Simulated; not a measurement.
# Match the barriers

Saddle point of CH$_{10}$OSi$_{2}$, closed shell (CH₆OSi ([CH3][SiH2][OH]) + SiH₄ → CH₈Si₂ ([CH3][SiH2][SiH3]) + H₂O; bonds formed: Si1–Si7, O2–H6; bonds broken: Si1–O2, H6–Si7), PBE0-D4/def2-TZVP structure:

```xyz
14
angstrom
Si -0.7699 -0.3286 0.6632
O -0.3310 -1.8577 -0.2982
H -1.9562 0.4641 0.2535
H -1.3426 -1.2428 1.7142
C 0.6215 0.5388 1.5590
H 0.1649 -1.2975 -1.0218
Si 0.1283 0.7177 -1.7683
H 0.1223 -2.6015 0.1325
H 0.3172 0.7439 2.5894
H 1.4990 -0.1129 1.5995
H 0.9150 1.4690 1.0733
H 1.4838 0.7253 -2.4193
H -0.8510 0.6940 -2.9030
H -0.0013 2.0880 -1.1741
```

Computed with an electronic-structure code (basis: def2-TZVPP, with def2-QZVPP for the basis limit); correlated methods freeze the cores. Extrapolation: Hartree–Fock as exp(−7.88 √X), correlation as X^−2.97. Four methods, as single points on the PBE0-D4 structures, gave these electronic barriers from the start structure: 1.877, 2.511, 2.803, 3.628 eV.

The methods were, in alphabetical order, HF, MP2, r2SCAN-D4, SPW92. Which gave which? (Judge from chemistry; the calculation decides.)

By the calculation: SPW92 1.877; r2SCAN-D4 2.511; MP2 2.803; HF 3.628 eV. For comparison, CCSD(T) at an estimated basis limit (MP2 extrapolated from triple and quadruple zeta, plus CCSD(T) − MP2 in triple zeta) gives 2.771 eV.

The T1 diagnostic stays at or below 0.013.

Labels in which every atom is bracketed show which atoms are joined, not bond orders.

For scale, one of the runs: CCSD(T)/def2-TZVPP, 286 basis functions, launched by `dft run in.yaml --threads 8 --pin off --events-out ev --progress --plain --max-ram 19148MiB`. The run took 63 s on 8 CPU threads of an Intel Xeon Platinum 8259CL (shared host), with 8.3 GiB of host memory at its peak.
